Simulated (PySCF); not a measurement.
AsH5OSi. Atoms are numbered in the order given.

```xyz
8

Si    -1.2874     0.0467     0.0971
O     -1.6098     1.6483     0.4301
As     1.0103    -0.4867    -0.1373
H     -1.8330    -0.7212     1.2488
H     -1.9518    -0.4049    -1.1671
H     -1.2554     2.2941    -0.1881
H      1.3951     0.4374     1.0133
H      1.2086     0.6148    -1.1766
```

Geometry: PBE0-D3(BJ)/def2-SVP. Other conformers were not sampled.

These are PySCF with ωB97X/def2-TZVPD values and carry that method's errors.

Mulliken values depend strongly on the basis, most of all with diffuse functions as here. ESP charges are fitted to the potential on shells at 1.4 to 2.0 van der Waals radii. Atomic charges (e):

```csv
atom,ESP fit,Mulliken,IAO,meta-Löwdin
Si1,0.45,0.38,0.85,0.76
O2,-0.61,-0.46,-0.80,-0.75
As3,-0.20,-0.27,-0.05,-0.10
H4,-0.04,-0.11,-0.14,-0.11
H5,-0.09,-0.10,-0.16,-0.13
H6,0.39,0.32,0.37,0.35
H7,0.06,0.13,-0.03,-0.01
H8,0.04,0.10,-0.04,-0.02
```
